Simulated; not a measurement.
Species: Pm4+. Configuration: [Xe] 4f3. Method: scalar-relativistic Kohn-Sham, BLYP, spin-polarised, spherical densities, finite nucleus; open shells are filled with parallel spins first (spin-orbit coupling, left out, can overturn this in heavy ions); Fermi nuclear charge, rms radius 4.962 fm; computed with a radial shooting solver on a logarithmic mesh with Libxc functionals.

Local quantities along the radius. ELF = 1/(1 + alpha^2) is the electron localisation function; alpha = (tau - tau_W)/tau_unif compares the Pauli kinetic energy density with that of the uniform gas (summed over spins); -r V(r) is the screened charge that the Kohn-Sham potential of spin up presents (atomic units); 4 pi r^2 rho is in e/bohr; r v_xc is r times the local exchange-correlation potential of spin up (hartree bohr). tau is taken from the large components.

r (bohr)     ELF    alpha  -r V(r)  4 pi r^2 rho   r v_xc
0.0008246  0.999  0.02391    60.78         2.452  -0.1064
0.0011     0.999  0.02404    60.68         3.972  -0.1182
0.001455   0.999  0.02477    60.56         6.280  -0.1343
0.001941   0.999  0.02634    60.39         9.910  -0.1567
0.002589   0.999  0.02910    60.17         15.33  -0.1858
0.003425   0.999  0.03356    59.88         22.84  -0.2212
0.004568   0.998  0.04118    59.49         33.26  -0.2651
0.006093   0.997  0.05441    58.98         46.24  -0.3159
0.008062   0.994  0.07799    58.33         60.09  -0.3701
0.01075    0.984   0.1265    57.48         72.85  -0.4264
0.01434    0.948   0.2346    56.39         80.19  -0.4770
0.01913    0.806   0.4901    55.02         79.47  -0.5149
0.02531    0.502   0.9953    53.36         73.61  -0.5391
0.03376    0.325    1.440    51.26         71.87  -0.5693
0.04502    0.459    1.087    48.77         83.67  -0.6681
0.05957    0.696   0.6612    45.91         101.8  -0.8079
0.07945    0.724   0.6173    42.46         105.1  -0.8932
0.106      0.462    1.079    38.54         87.38  -0.8991
0.1402     0.355    1.347    34.37         79.98  -0.9369
0.187      0.652   0.7299    29.91         92.42   -1.143
0.2494     0.733   0.6041    25.37         80.33   -1.199
0.33       0.316    1.472    21.06         44.95   -1.052
0.4402     0.365    1.318    16.90         37.42   -1.112
0.5871     0.743   0.5882    13.14         41.87   -1.344
0.7768     0.563   0.8816    10.04         26.67   -1.254
1.036      0.293    1.552    7.707         13.34   -1.098
1.382      0.617   0.7871    6.205         9.211   -1.098
1.828      0.748   0.5812    5.265         4.785  -0.9533
2.438      0.449    1.108    4.720         1.158  -0.6747
3.252      0.047    4.484    4.560        0.1111  -0.5575
4.303      0.001    39.27    4.235      0.003551  -0.2354

On this mesh the ELF has minima near r = 0.034, 0.12, 0.38, 1.0 bohr, which separate the shells, and maxima near 0.069 (0.74), 0.22 (0.74), 0.59 (0.74), 1.8 (0.75).

Time and hardware: the run behind this took 0.38 s of wall time on one thread of Intel Xeon Platinum 8259CL. The host was shared, so the time is rough.
